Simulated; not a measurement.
C₁₀. The state is a singlet with charge 0. Geometry PBE-D4/def2-SVP.

```xyz
10

C    -0.835    0.705    1.637
C     0.740    1.139    1.425
C     1.397    0.723    0.363
C    -0.740   -1.138   -1.425
C    -1.432   -0.056    0.743
C     0.077   -1.485   -2.470
C     1.432    0.056   -0.743
C    -0.077    1.485    2.470
C    -1.397   -0.722   -0.363
C     0.835   -0.705   -1.636
```

LC-ωPBE has ω = 0.4 bohr⁻¹. The restricted singlet is unstable towards broken spin symmetry in Hartree–Fock (as tested in another run); at PBE-D4/def2-TZVP, BLYP-D4/def2-TZVP, r2SCAN-D4/def2-TZVP, PBE0-D4/def2-TZVP and others this wasn't settled. Another isomer (singlet) lies 1.97 eV lower at PBE0-D4/def2-TZVP; other spin states weren't run for this one.

Task: Estimate the orbital energies around the gap (eV) with PBE-D4/def2-TZVP, BLYP-D4/def2-TZVP, r2SCAN-D4/def2-TZVP, PBE0-D4/def2-TZVP, LC-ωPBE/def2-TZVP.

Result: 
| orbital | PBE-D4/def2-TZVP | BLYP-D4/def2-TZVP | r2SCAN-D4/def2-TZVP | PBE0-D4/def2-TZVP | LC-ωPBE/def2-TZVP |
| --- | --- | --- | --- | --- | --- |
| HOMO−9 | -11.84 | -11.59 | -12.27 | -13.47 | -16.65 |
| HOMO−8 | -11.40 | -11.17 | -11.84 | -13.06 | -16.49 |
| HOMO−7 | -10.93 | -10.68 | -11.34 | -12.41 | -15.42 |
| HOMO−6 | -10.50 | -10.26 | -10.88 | -11.98 | -15.14 |
| HOMO−5 | -9.50 | -9.30 | -9.86 | -11.00 | -14.22 |
| HOMO−4 | -8.60 | -8.41 | -8.86 | -9.76 | -12.37 |
| HOMO−3 | -8.17 | -7.99 | -8.50 | -9.49 | -12.27 |
| HOMO−2 | -7.38 | -7.16 | -7.57 | -8.30 | -10.52 |
| HOMO−1 | -6.39 | -6.20 | -6.54 | -7.32 | -9.61 |
| HOMO | -6.33 | -6.18 | -6.53 | -7.24 | -9.32 |
| LUMO | -4.55 | -4.39 | -4.51 | -3.83 | -1.92 |
| LUMO+1 | -3.97 | -3.82 | -3.91 | -3.42 | -1.80 |
| LUMO+2 | -3.62 | -3.43 | -3.54 | -2.92 | -1.11 |
| LUMO+3 | -2.25 | -2.10 | -2.11 | -1.51 | 0.30 |
| LUMO+4 | -1.89 | -1.73 | -1.70 | -0.76 | 1.84 |
| LUMO+5 | -0.51 | -0.36 | -0.17 | 0.67 | 3.16 |

Wall times with 10 atoms in the input: BLYP-D4/def2-TZVP single point, 3.9 s; PBE-D4/def2-TZVP single point, 4.8 s; LC-wPBE/def2-TZVP single point, 5.5 s; r2SCAN-D4/def2-TZVP single point, 7 s; PBE0-D4/def2-TZVP single point, 8 s. They ran on 4 threads of Arm Neoverse V2. Launch command: `dft run in.yaml --threads 4 --pin off --events-out ev --progress --plain --max-ram 8704MiB`. This isn't a like-for-like benchmark. The hosts were shared with other jobs. The program was a development build.
